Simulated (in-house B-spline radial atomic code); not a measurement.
Orbital energies and mean radii along the 83-electron series, configuration [Xe] 4f14 5d10 5f3 6s2. The effective charge is n√(-2ε), a non-relativistic measure. Computed with a radial B-spline atomic code at the basis-set limit: Dirac-Hartree-Fock, average of the configuration, finite nuclei.

For ions that NIST doesn't list, the configuration is carried over from the isoelectronic series.

| ion | Z | energy of 5p1/2 (Eh) | mean radius of 5p1/2 (bohr) | energy of 5d3/2 (Eh) | mean radius of 5d3/2 (bohr) | effective charge of 5p1/2 |
| --- | --- | --- | --- | --- | --- | --- |
| Cf15+ | 98 | -23.348 | 0.60638 | -15.533 | 0.72672 | 34.167 |
| Es16+ | 99 | -25.084 | 0.59284 | -16.881 | 0.70905 | 35.415 |
| Fm17+ | 100 | -26.882 | 0.57979 | -18.275 | 0.69227 | 36.662 |
| Md18+ | 101 | -28.744 | 0.5672 | -19.716 | 0.67632 | 37.91 |
| No19+ | 102 | -30.67 | 0.55505 | -21.203 | 0.66113 | 39.16 |
| Lr20+ | 103 | -32.66 | 0.54331 | -22.735 | 0.64665 | 40.41 |
| Rf21+ | 104 | -34.716 | 0.53195 | -24.313 | 0.63281 | 41.663 |
| Db22+ | 105 | -36.838 | 0.52095 | -25.936 | 0.61958 | 42.917 |
| Sg23+ | 106 | -39.028 | 0.5103 | -27.604 | 0.60692 | 44.174 |

How does the screening of 5p1/2 change?

Z less the effective charge goes from 63.83 at Z = 98 to 61.83 at Z = 106.

Time and hardware: 9 timed runs behind this needed 0.63 to 2.4 s of wall time each (median 1.6 s), on one thread (processor not recorded).
